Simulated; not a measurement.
Isoelectronic series with 2 electrons, all held in the configuration [He], which need not be the ground one along the series. Calculated with a radial shooting solver on a logarithmic mesh with Libxc functionals: Dirac Kohn-Sham, PBE, spin-unpolarised, spherical densities, finite nucleus; Fermi nuclear charge, rms radius of each element as measured or else 0.836 A^(1/3) + 0.57 fm. Total energies (hartree) and orbital eigenvalues (Ry) (* marks an orbital that is empty in some or all of the ions):

ion,E (hartree),2s1/2*,1s1/2
U90+,-9637.3404,-2431.189,-9515.041
Bk95+,-10927.8356,-2773.561,-10794.74
No100+,-12352.5539,-3155.897,-12207.50
Bh105+,-13932.4027,-3585.292,-13773.91
Cn110+,-15693.0020,-4070.751,-15519.18
Ts115+,-17669.9118,-4624.640,-17478.27

Timing: 6 timed runs behind this took 0.02 s of wall time each, on one thread (processor not recorded).
